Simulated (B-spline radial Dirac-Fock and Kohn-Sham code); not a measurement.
## No⁵⁵⁺: scattering cross sections and density moments

System: nobelium as No⁵⁵⁺, [Kr] 4d10 4f1.

The run's input, task.json:

```json
{"items": [{
  "Z": 102,
  "q": 55,
  "cfg": [[1, 0, 2], [2, 0, 2], [2, 1, 6], [3, 0, 2], [3, 1, 6], [3, 2, 10], [4, 0, 2], [4, 1, 6], [4, 2, 10], [4, 3, 1]],
  "A": 259,
  "rrms": 5.8989,
  "do": ["scatter"],
  "s": [0.0, 0.08, 0.1, 0.12, 0.14, 0.17, 0.2, 0.24, 0.28, 0.34, 0.4, 0.48, 0.57, 0.69, 0.82, 0.98, 1.17, 1.39, 1.66, 1.99, 2.37, 2.83, 3.38],
  "pz": [0, 0.1, 0.2, 0.3, 0.4, 0.5, 0.6, 0.8, 1.0, 1.2, 1.4, 1.6, 1.8, 2.0, 2.5, 3.0, 4.0, 5.0, 7.0, 10.0, 15.0, 20.0, 30.0, 40.0, 60.0, 100.0],
  "hv_scatter": [5000, 8047.8, 10000, 20000, 30000, 50000, 100000, 1000000]
}]}
```

Run with: `python xray_run.py task.json out`

Level of theory: Dirac-Fock densities; a radial B-spline solver.

| Item | Value |
| --- | --- |
| Sum of ⟨r⟩ | 7.777 bohr |
| Sum of ⟨r²⟩ | 1.942 bohr² |
| Sum of ⟨1/r⟩ | 852.83 per bohr |
| Langevin diamagnetic susceptibility | -1.54 × 10⁻⁶ cm³/mol |
| Lamb shielding (α²/3)Σ⟨1/r⟩ | 15140 ppm |

Coherent scattering is the Thomson cross section weighted by f₀², without anomalous dispersion; incoherent scattering is Klein-Nishina weighted by S. The Lamb formula is the non-relativistic shielding expression. Electron correlation is left out. A dash stands where the photon energy is too low for the impulse approximation behind that column.

```
hν (keV)  coherent (b)  incoherent (b)  incoherent per electron (b)
       5          1400               –                            –
  8.0478          1301               –                            –
      10          1223               –                            –
      20         810.9           5.471                        0.116
      30         538.2           8.371                        0.178
      50         292.2           12.19                        0.259
     100         104.9           15.51                        0.330
    1000         1.774           9.646                        0.205
```

Incoherent scattering overtakes coherent scattering between 100 and 1000 keV.

Values without a named source are computed, but for edge energies of neutral atoms, which are taken from tables.
